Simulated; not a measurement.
All-electron atom: Ra57+ in [Ar] 3d10 4s2 4p1.

All-electron calculation, Dirac Kohn-Sham, PBEsol, spin-unpolarised, spherical densities, finite nucleus; open shells fill j = l - 1/2 first; Fermi nuclear charge, rms radius 5.7211 fm. Program: a radial shooting solver on a logarithmic mesh with Libxc functionals.

Energy parts (eV):
total: -609572.54
kinetic: 741843.99
electron-nucleus: -1446167.49
Hartree: 103054.00
exchange-correlation: -8303.04

Orbitals (lengths in bohr, moments of r in powers of bohr; r(max) is where P^2 peaks):
| orbital | occ. | eigenvalue (eV) | <r^4> | <r^2> | r(max) | <r> |
|---|---|---|---|---|---|---|
| 1s1/2 | 2 | -107219.0 | 2.479e-07 | 0.0002966 | 0.008787 | 0.01457 |
| 2s1/2 | 2 | -22367.18 | 0.00003406 | 0.004383 | 0.05186 | 0.06036 |
| 2p1/2 | 2 | -21690.49 | 0.00001966 | 0.003042 | 0.03739 | 0.04911 |
| 2p3/2 | 4 | -18603.51 | 0.00003459 | 0.004202 | 0.04579 | 0.05874 |
| 3s1/2 | 2 | -7856.664 | 0.001127 | 0.02741 | 0.1449 | 0.1545 |
| 3p1/2 | 2 | -7556.146 | 0.0009527 | 0.02461 | 0.1342 | 0.1451 |
| 3p3/2 | 4 | -6822.697 | 0.001404 | 0.03019 | 0.1504 | 0.1613 |
| 3d3/2 | 4 | -6350.111 | 0.0008731 | 0.02255 | 0.1157 | 0.1390 |
| 3d5/2 | 6 | -6195.239 | 0.0009765 | 0.02402 | 0.1200 | 0.1439 |
| 4s1/2 | 2 | -3866.501 | 0.01535 | 0.1052 | 0.3040 | 0.3055 |
| 4p1/2 | 1 | -3734.583 | 0.01475 | 0.1022 | 0.2978 | 0.2999 |
| 4p3/2 | 0 | -3479.697 | 0.01951 | 0.1181 | 0.3226 | 0.3226 |

The highest occupied level is 4p1/2 at -3734.6 eV. Summed over all electrons, <r^2> = 0.8041 bohr^2, which gives a Langevin (diamagnetic) susceptibility term of -0.637 x 10^-6 cm^3/mol.

The run behind this took 0.07 s on one thread (processor not recorded).
